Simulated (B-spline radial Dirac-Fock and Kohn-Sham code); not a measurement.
Scattering functions of Pu⁹⁰⁺

System: Pu⁹⁰⁺, [He] 2s2.

Calculated with an atomic code on a B-spline grid, using Dirac-Fock orbitals of the configuration average with a finite nucleus. f₀ is the Fourier transform of the spherical electron density, S the Waller-Hartree incoherent function, and s = sin θ/λ.

| s (Å⁻¹) | f₀ | S |
| --- | --- | --- |
| 0 | 4.000 | 0.000 |
| 0.05 | 4.000 | 0.000 |
| 0.1 | 3.999 | 0.001 |
| 0.15 | 3.999 | 0.002 |
| 0.2 | 3.998 | 0.004 |
| 0.25 | 3.997 | 0.007 |
| 0.3 | 3.995 | 0.010 |
| 0.35 | 3.994 | 0.013 |
| 0.4 | 3.992 | 0.017 |
| 0.45 | 3.989 | 0.021 |
| 0.5 | 3.987 | 0.026 |
| 0.6 | 3.981 | 0.038 |
| 0.7 | 3.974 | 0.051 |
| 0.8 | 3.966 | 0.067 |
| 0.9 | 3.957 | 0.084 |
| 1 | 3.948 | 0.104 |
| 1.1 | 3.937 | 0.125 |
| 1.2 | 3.925 | 0.148 |
| 1.4 | 3.898 | 0.199 |
| 1.6 | 3.868 | 0.256 |
| 1.8 | 3.835 | 0.319 |
| 2 | 3.798 | 0.387 |
| 2.5 | 3.692 | 0.574 |
| 3 | 3.571 | 0.778 |
| 3.5 | 3.437 | 0.987 |
| 4 | 3.295 | 1.194 |
| 5 | 3.000 | 1.570 |
| 6 | 2.712 | 1.874 |

f₀ starts at the number of electrons, 4. The sum of ⟨r²⟩ over the electrons is 0.007206 bohr².
